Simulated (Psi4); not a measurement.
Br3In, charge -1, doublet, geometry from GFN2-xTB of the parent state (such geometries of metal compounds can be far from the true shape) (a state made from the parent by changing its charge; the spin is typed, not shown lowest) (all electrons, no relativity) (a gas-phase anion, which may not be bound at this level).

The Psi4 input:
```
memory 2 GB

molecule {
-1 2
  In   -0.00000000   -0.00000000   -0.00000000
  Br   -1.98881671   -1.48844692   -0.19430253
  Br    0.00646487    2.22371074   -1.12413895
  Br    1.98235183   -0.73526381    1.31844148
}

set basis sto-3g
set reference uhf
set scf_type pk

energy('scf')
print_variables()
```

Q: What does this run give for the number of basis functions, <S^2>, nuclear repulsion energy, total energy?

A: 
```yaml
number_of_basis_functions: 81
"<S^2>": 0.772
nuclear_repulsion_energy: 1543.2794 Eh
total_energy: -13316.982821 Ha
```

A gas-phase anion may not be bound at this level; its values then depend on the basis.

These values belong to the state on which the SCF converged, which isn't shown to be the lowest.
